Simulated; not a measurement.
Born–Oppenheimer molecular dynamics of CH6BFO (10 atoms, charge 0, multiplicity 1). It starts at the highest image of a converged band, a first-order saddle point between two minima.

Computed with RKS PBE-D4/6-31G* in the program.

```yaml
ensemble: NVE (velocity Verlet)
time_step: 0.5 fs
steps_asked: 200
starting_velocities_drawn_for: 300 K
seed: 7620
```

First frame:

```xyz
10
Properties=species:S:1:pos:R:3
B 0.053 -0.295 -0.026
H -0.046 -0.308 1.200
C 1.422 -0.091 -0.765
H 1.666 -0.979 -1.378
H 1.351 0.761 -1.465
H 2.267 0.098 -0.085
O -1.067 -0.570 -0.759
H -1.853 -0.683 -0.191
F -0.123 2.200 0.764
H -0.003 1.423 1.297
```

Question: What does the run give?

Answer: The run went to its last step.

```json
{
 "steps done": "200",
 "time covered": "100 fs",
 "mean temperature over the second half": "153 K",
 "spread of the potential energy over the second half": "3.7 meV per atom",
 "mean potential energy of the second half above the start": "15.3 meV per atom"
}
```

The conserved energy stayed within 0.25 meV per atom of its start (net change 0.032 meV per atom), so the integration is sound. A run of 0.1 ps of so small a system gives no equilibrium averages. The orbitals stay closed-shell, which can raise the energy where a bond breaks towards radicals; this wasn't checked here.

Question: What happens to the structure?

Answer: Between its relaxed ends the band would form B1–F9, H2–H10 and break B1–H2, F9–H10. These pairs go: B1–F9 2.62 → 2.86 Å, H2–H10 1.73 → 2.10 Å, B1–H2 1.23 → 1.23 Å, F9–H10 0.95 → 0.94 Å. In the last frame they stand as before the step (other bonds may differ from the relaxed reactants and products). It ends as CH5BO + FH. Pairs count as bonded within 1.25 times the sum of covalent radii (0.12 Å more for H–H). The details hang on the random start.

Question: How do temperature and energy run in time?

Answer: 
```csv
time (fs),T (K),potential energy less start (eV),conserved less start (meV/atom)
0,300,0.000,0.00
5,181,0.124,0.07
10,162,0.144,0.11
15,160,0.147,0.15
20,79,0.231,0.25
25,115,0.193,0.24
30,145,0.162,0.18
35,141,0.166,0.13
40,182,0.122,0.08
45,208,0.096,0.04
50,137,0.169,0.09
55,186,0.119,0.10
60,147,0.159,0.13
65,97,0.212,0.19
70,164,0.143,0.17
75,87,0.222,0.20
80,114,0.194,0.19
85,195,0.109,0.12
90,169,0.136,0.08
95,190,0.115,0.07
100,235,0.067,0.03
```

Run time: 5.8 min on 1 thread of Arm Neoverse V2, with other jobs on the host, peak memory 0.12 GiB.
